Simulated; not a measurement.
Es LXXXIII, configuration [Ne] 3s2 3p5. Method: scalar-relativistic Kohn-Sham, PBE, spin-polarised, spherical densities, finite nucleus; open shells are filled with parallel spins first (spin-orbit coupling, left out, can overturn this in heavy ions); Fermi nuclear charge, rms radius 5.85 fm (estimated from 0.836 A^(1/3) + 0.57 fm); computed with a radial shooting solver on a logarithmic mesh with Libxc functionals. Some entries of the table are withheld. Estimate them.

orbital,occ.,eigenvalue (hartree),<r^2> (bohr^2),<1/r> (bohr^-1)
1s up,1,-5392.185,0.0002112,140.8
1s down,1,-5391.987,0.0002112,140.9
2s up,1,-1259.135,(1),33.52
2s down,1,-1259.003,(2),33.52
2p up,3,-1070.629,(3),26.78
2p down,3,-1070.439,(4),26.78
3s up,1,-497.1355,0.01793,13.03
3s down,1,-496.6233,0.01793,13.03
3p up,3,-443.4228,0.01910,11.15
3p down,2,-442.9167,0.01911,11.15

Answer. 
(1) 2s up <r^2> (bohr^2): 0.003075
(2) 2s down <r^2> (bohr^2): 0.003075
(3) 2p up <r^2> (bohr^2): 0.002848
(4) 2p down <r^2> (bohr^2): 0.002848

Cost: the run behind this took 0.12 s on one thread (processor not recorded).
